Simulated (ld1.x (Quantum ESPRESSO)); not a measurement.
**PBEsol TM dataset for selenium (Se), scalar-relativistic all-electron reference.**

ld1.x (Quantum ESPRESSO) 7.5 input, shortened:

```
&input
   title='Se', zed=34., rel=1, dft='PBESOL', iswitch=3,
   config='[Ar] 3d10 4s2 4p2.5'
 /
 &inputp
   pseudotype=2, tm=.true., lloc=2,
   nlcc=.false.
 /
3
4S  1  0   2.00   0.00  1.10  1.10  0.0
4P  2  1   2.50   0.00  1.35  1.35  0.0
3D  3  2  10.00   0.00  0.80  0.80  0.0
 &test
   configts(1)='3d10 4s2 4p2.5'
 /
```

All-electron outer shells of the reference configuration (PBEsol, scalar-relativistic, ld1.x):

```tsv
shell	level (eV)	outermost node (bohr)	outermost maximum (bohr)
3p	-169.19	0.21	0.50
3d	-69.52	–	0.45
4s	-32.14	0.70	1.49
4p	-20.33	0.74	1.73
```

Calculated quality:

- Cutoffs needed: over 300 Ry and over 300 Ry (the cutoffs (Ry, on a coarse ladder) from which the occupation-weighted sum of valence levels, in a spherical-Bessel basis at the reference potential, stays within 10 and 1 mRy of its value at 400 Ry)
- Ghost test: ghost states, extra bound levels that the all-electron valence spectrum of the same l lacks: s at -493.1 eV, p at -312.7 eV; a true bound ghost makes a file unfit for plane-wave use (spherical-Bessel basis up to 400 Ry, 20 bohr box)
- Largest excitation error: -577 meV (all-electron minus pseudo) for 3d9 4s2 4p5, out of 7 test configurations

Generation and tests took about 4.3 s on one core of a shared server CPU.
